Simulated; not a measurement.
Reactions of C8H18, SMILES `CC(C)CCC(C)C`.

Isolated molecules relaxed with PBE0-D4/def2-TZVP; ΔE leaves out vibrations. CCSD(T)/CBS is the MP2 limit (def2-TZVPP, def2-QZVPP) plus CCSD(T) − MP2 in def2-TZVPP, frozen cores. This one scheme is used for every species. Functionals use def2-TZVPP. For Br, Ti outer-core shells are correlated without core-valence functions, which leaves a few kJ/mol of doubt a bond. Scalar relativity is left out up to krypton. One conformer a species, not always the lowest.

```tsv
reaction	CCSD/CBS(def2) (kJ/mol)	r2SCAN-D4 (kJ/mol)	CCSD(T)/CBS(def2) (kJ/mol)
`CC(C)CCC(C)C` + H₂O → `CC(C)CCO` + `CCC`	52	42	55
`CC(C)CCC(C)C` + `BN` → `BNC(C)C` + `CCC(C)C`	17	14	18
`CC(C)CCC(C)C` + `N[SiH2][AlH2]` → `CN[SiH2][AlH2]` + `CCCCC(C)C`	50	47	51
`CC(C)CCC(C)C` + `[OH][Ti]([Cl])([Cl])[Cl]` → `C[O][Ti]([Cl])([Cl])[Cl]` + `CCCCC(C)C`	35	30	34
`CC(C)CCC(C)C` + `NB(F)Cl` → `CC(C)NB(F)Cl` + `CCC(C)C`	19	16	19
`CC(C)CCC(C)C` + `BNC(C)C` → `BN(C(C)C)C(C)C` + `CCC(C)C`	27	25	24
`CC(C)CCC(C)C` + `CC(=N)N` → `C/N=C(\C)N` + `CCCCC(C)C`	34	30	34
`CC(C)CCC(C)C` + HBr → `CBr` + `CCCCC(C)C`	20	18	21
```

Largest T1 diagnostic: 0.024, for `[OH][Ti]([Cl])([Cl])[Cl]`.

Wall times of runs on species here: PBE0-D4/def2-TZVP vibrational analysis (11 runs), 0.8 s to 2.9 min each. They ran on 2 to 8 threads of various AMD EPYC, Arm Neoverse and Intel Xeon processors (where recorded). Some shared hosts; development build.
